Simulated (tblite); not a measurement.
Species: C₈H₁₀FO (charge +1).
Geometry (GFN2-xTB, Å), atoms numbered from 1 in this order:
```
atom  x, y, z in Å
C1     1.436   -1.607   -0.999
C2     1.031   -0.647   -0.181
C3     1.893    0.585    0.105
F4     2.106    0.721    1.441
C5     1.046    1.652   -0.431
O6     0.810    2.331   -1.322
C7    -0.274   -0.640    0.569
C8    -0.752    0.742    1.001
C9    -2.045    0.574    0.228
C10   -1.553   -0.786   -0.294
H11    2.373   -1.574   -1.527
H12    0.838   -2.491   -1.141
H13    2.865    0.567   -0.408
H14   -0.222   -1.353    1.395
H15   -0.066    1.552    0.534
H16   -0.777    0.996    2.060
H17   -2.912    0.516    0.885
H18   -2.256    1.322   -0.533
H19   -2.181   -1.628   -0.019
H20   -1.365   -0.821   -1.364
```

All values are computed: GFN2-xTB (tblite) harmonic vibrations without scaling, gas phase. Against measured fundamentals such values can be off by several per cent, at times by over 20. One conformer, not necessarily the lowest.

Harmonic wavenumbers (cm⁻¹): 43.6, 69.1, 80.7, 170.5, 217.1, 262.3, 350.7, 369.1, 413.1, 481.8, 561.7, 584.1, 603.1, 660.7, 698.6, 772.1, 799.1, 825.1, 892.5, 914.3, 937.0, 979.6, 1009.3, 1028.1, 1048.1, 1063.1, 1076.0, 1094.4, 1098.8, 1145.8, 1172.2, 1179.7, 1196.8, 1200.1, 1227.4, 1245.1, 1252.6, 1285.3, 1374.3, 1385.1, 1431.0, 1464.3, 1669.1, 2047.3, 2273.7, 2893.6, 2962.0, 3003.4, 3011.9, 3026.6, 3040.3, 3056.8, 3113.0, 3144.1.

A = 1680, B = 1239, C = 1045 MHz; mass 141.072 u (most abundant isotopes); point group C1, symmetry number 1.

Question: Zero-point energy?

Answer: Half the sum of the wavenumbers: 34453 cm⁻¹ = 98.50 kcal/mol.

Question: Give the ideal-gas entropy at 350 K and 1 bar in the rigid-rotor, harmonic-oscillator model (classical rotation).

Answer: Translation 41.57, rotation 29.86, vibration 32.61: S = 104.0 cal/(mol K).

Question: And Cp and H(350 K) − H(0)?

Answer: Cp = 44.52 cal/(mol K), of which vibrations give 36.58 (their classical limit is 54 R = 107.3); H(350 K) − H(0) = 8.81 kcal/mol without the zero-point energy, 6.02 from vibrations.

Question: Blend soft modes into free rotors: weight 1/[1 + (100 cm⁻¹/ν̃)⁴] for the oscillator and the rest for a rotor with moment μB/(μ + B), μ = h/(8π²ν), B = 10⁻⁴⁴ kg m². What vibrational entropy results?

Answer: 29.50 cal/(mol K) in place of 32.61, which changes −T·S at 350 K by +1.09 kcal/mol.

Question: Which modes carry the vibrational entropy at 350 K?

Answer: 43.6 cm⁻¹: 5.41; 69.1 cm⁻¹: 4.49; 80.7 cm⁻¹: 4.19; 170.5 cm⁻¹: 2.73; 217.1 cm⁻¹: 2.28; 262.3 cm⁻¹: 1.93 cal/(mol K); the other 48 give 11.58 together.

Question: How do the functions run with temperature in this model?

Answer: 
```
 T (K)  S (cal/(mol K))  Cp (cal/(mol K))  H − H(0) (kcal/mol)  G − H(0) (kcal/mol)  ln q(vib)
   150             77.6              21.8                 2.25                -9.39       2.96
   250             91.2              32.6                 4.95               -17.84       5.32
298.15             97.4              38.4                 6.66               -22.39       6.48
   400            110.4              50.1                11.17               -32.97       9.00
   600            134.3              67.9                23.10               -57.47      14.10
   900            165.2              84.1                46.12              -102.54      21.62
```

q(vib) and H(0) count from the zero-point level.

Hindered rotation and anharmonicity are outside this model. Other conformers, if any are populated, would add a mixing term that is left out. The structure is chiral; the term R ln 2 for an equal mix with its mirror image is left out.

Cost: the GFN2-xTB harmonic vibrations run behind this (20 atoms in its input) took 1.3 s (wall time) on one thread of Arm Neoverse N1, with a peak memory of 0.18 GiB. The host was shared with other jobs.
